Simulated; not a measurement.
Isolated molecules relaxed with PBE0-D4/def2-TZVP; ΔE leaves out vibrations. CCSD(T)/CBS is the MP2 limit (def2-TZVPP, def2-QZVPP) plus CCSD(T) − MP2 in def2-TZVPP, frozen cores. This one scheme is used for every species. Functionals use def2-TZVPP. B3LYP here is the variant with VWN-RPA as its local correlation; programs differ in this. HSE06 is defined as in plane-wave codes. For Ga outer-core shells are correlated without core-valence functions, which leaves a few kJ/mol of doubt a bond. Scalar relativity is left out up to krypton. Each species was taken in one conformer, which may not be the lowest.

Consider the formal exchange of groups at a Ga–F bond: `[F][Ga]([F])[SH]` + CH₄ → `[CH3][Ga]([F])[SH]` + H–F.

Question: Is it downhill or uphill in electronic energy at CCSD(T)/CBS, and by how much? (Best estimate.)

Answer: The calculation gave: Uphill: ΔE = +71.9 kJ/mol.

Question: What do these levels give: PBE-D4, r2SCAN-D4, B3LYP-D4, r2SCANh-D4, r2SCAN0-D4, HSE06-D4, CAM-B3LYP-D4, r2SCANh, r2SCAN0, LC-ωPBE, HF/def2-TZVPP, SCS-MP2/def2-QZVPP? (An estimate is asked.)

Answer: The calculation gave: PBE-D4 76.8, r2SCAN-D4 87.3, B3LYP-D4 84.6, r2SCANh-D4 85.5, r2SCAN0-D4 83.3, HSE06-D4 75.6, CAM-B3LYP-D4 87.8, r2SCANh 86.5, r2SCAN0 84.4, LC-ωPBE 84.2, HF/def2-TZVPP 103.5, SCS-MP2/def2-QZVPP 83.0 kJ/mol.

Largest T1 diagnostic among the species: 0.014.

Leaving LDA and LC-ωPBE aside and taking each functional with its dispersion term where it has one, the values, not all of them listed here, spread over 19.3 kJ/mol, from HSE06-D4 to B97M-V. LDA lies −10.5 kJ/mol from PBE without D4. At CCSD(T), def2-SVP lies +33.8 kJ/mol from the extrapolated value and def2-TZVPP +9.2 kJ/mol.

Wall times of runs on species here (2 to 8 atoms): PBE-D4/def2-TZVPP single point (4 runs), 0.2 to 1.9 s each; r2SCAN-D4/def2-TZVPP single point (4 runs), 0.5 to 4 s each; B97M-V/def2-TZVPP single point (4 runs), 0.45 to 8 s each; PBE0-D4/def2-TZVP vibrational analysis (4 runs), 1.2 to 93 s each. They ran on 2 to 4 threads of Arm Neoverse V1 (where recorded). Some hosts were shared, and the program was a development build.
